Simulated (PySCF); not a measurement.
**Shieldings and the share of exact exchange**

Molecule: SMILES [GeH2]([CH3])[C](C)=S, C3H8GeS.

Mapped SMILES: `[CH3:1][GeH2:2][C:3]([CH3:4])=[S:5]`. Each H is labelled by its parent atom.

GIAO shieldings (ppm, equivalent atoms averaged) in PySCF 2.14 on the PBE0-D3(BJ)/def2-SVP geometry, basis pcSseg-1, gas phase, non-relativistic:

| functional | exact exchange (%) | σ(C4) | σ(Ge2) |
| --- | --- | --- | --- |
| BLYP | 0 | 123.3 | 1417.1 |
| BP86 | 0 | 126.7 | 1429.1 |
| PBE | 0 | 127.3 | 1436.3 |
| B3LYP | 20 | 128.3 | 1461.4 |
| PBE0 | 25 | 133.1 | 1491.1 |
| BHandHLYP | 50 | 135.1 | 1528.4 |
| HF | 100 | 145.6 | 1635.6 |

Task: Fit each shielding as a line in the percentage of exact exchange.

Result: σ(C4) = 125.8 + 0.20 x (rms 1.6 ppm); σ(Ge2) = 1427.7 + 2.08 x (rms 7.5 ppm). The functionals also differ in their semilocal parts, which the line can't hold; Hartree–Fock has no correlation at all.

Task: What does the line predict for mPW1PW91 (25 %), and what does the run give?

Result: σ(C4): 130.8 predicted, 132.3 computed; σ(Ge2): 1479.7 predicted, 1484.1 computed ppm.

Run times: 8 timed runs behind this (inputs of 13 atoms) took 5.5 to 15 s of wall time each (median 9.3 s), on one thread of AMD EPYC 9R45. For example: HF/pcSseg-1 NMR shielding, 5.5 s; PBE/pcSseg-1 NMR shielding, 15 s. Each time covers all that its run computed. The hosts were shared, so the times are rough.
